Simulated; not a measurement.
Results at the PBE0-D4/def2-TZVP geometry: HOMO energy (PBE0/def2-TZVPP) -6.76 eV; LUMO energy (B3LYP/def2-TZVPP) -1.55 eV; HOMO energy (PBE/def2-TZVPP) -5.75 eV.

Task: Which molecule gave them?
A. `C[SiH2]CF`
B. `C[C]1=[C](F)[SnH2]1`
C. `C/C(F)=[CH]/[GeH3]`
D. `[CH3][GeH]1[CH2][O][AlH]1`

Result: D. The others give `C/C(F)=[CH]/[GeH3]`: -7.38, -0.32, -6.19; `C[C]1=[C](F)[SnH2]1`: -6.97, -1.11, -5.90; `C[SiH2]CF`: -8.45, 0.47, -6.94.

B3LYP here is the variant with VWN-RPA as its local correlation; programs differ in this.

Wall-clock times of runs on species here: PBE0-D4/def2-TZVP vibrational analysis (3 runs), 3.1 to 4.7 min each. They ran on 2 to 4 threads of Arm Neoverse V1 or Arm Neoverse V2. Shared hosts; development build.
